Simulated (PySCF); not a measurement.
**Mayer bond orders and bond lengths**

Compound: ZnCl4 (charge -2 and singlet state).
SMILES with atom numbers: `[Cl:1][Zn-2:2]([Cl:3])([Cl:4])[Cl:5]`

Cartesian coordinates in Å at the PBE0-D3(BJ)/def2-TZVP level; atoms count from 1:
```xyz
5
ZnCl4 angstrom
Cl    -1.0724    1.2777   -1.6482
Zn     0.0088   -0.0028   -0.0100
Cl     2.2479    0.6561    0.1469
Cl    -0.1076   -2.2648   -0.5980
Cl    -1.0313    0.3137    2.0614
```

Bond orders from the PBE0/pcSseg-2 density (PySCF). Isolated species at its PBE0-D3(BJ)/def2-TZVP geometry, gas phase. Whether so highly charged an anion holds all its electrons in the gas phase wasn't checked; a finite basis holds them in any case. No counter-ion or solvent screens the charge of this multiply charged ion. The pcSseg-2 basis has no diffuse functions, a weakness for an anion. The HOMO energy is positive at this level (+0.29 eV), so the outermost electrons may be held by the finite basis alone.

Task: Where do the orders between heavy atoms depart from those drawn in the SMILES?

Result: The largest departure is 0.495, at Cl1–Zn2 (drawn single, 0.505), Zn2–Cl3 (drawn single, 0.507), Zn2–Cl4 (drawn single, 0.507) and Zn2–Cl5 (drawn single, 0.507). Drawn single, order below 0.88: Cl1–Zn2 (0.505), Zn2–Cl3 (0.507), Zn2–Cl4 (0.507) and Zn2–Cl5 (0.507). The SMILES, with its formal charges, is one Lewis structure only.

Task: Give the Mayer order of every bond, beside its length.

Result: 
| bond | drawn as | length (Å) | Mayer order |
| --- | --- | --- | --- |
| Cl1–Zn2 | single | 2.344 | 0.505 |
| Zn2–Cl3 | single | 2.339 | 0.507 |
| Zn2–Cl4 | single | 2.340 | 0.507 |
| Zn2–Cl5 | single | 2.339 | 0.507 |

Task: Sum the orders of all bonds at each heavy atom with more than one neighbour and set the sums beside the valence in the SMILES.

Result: Zn2 2.026 (drawn 4). Orders between atoms that aren't bonded are not in these sums.

Mayer orders depend on the basis set.

Time and hardware: the PBE0/pcSseg-2 NMR shielding run behind this (5 atoms in its input) took 27 s of wall time on one thread of Intel Xeon 6975P-C, with a peak memory of 0.93 GiB. The host was shared with other jobs.
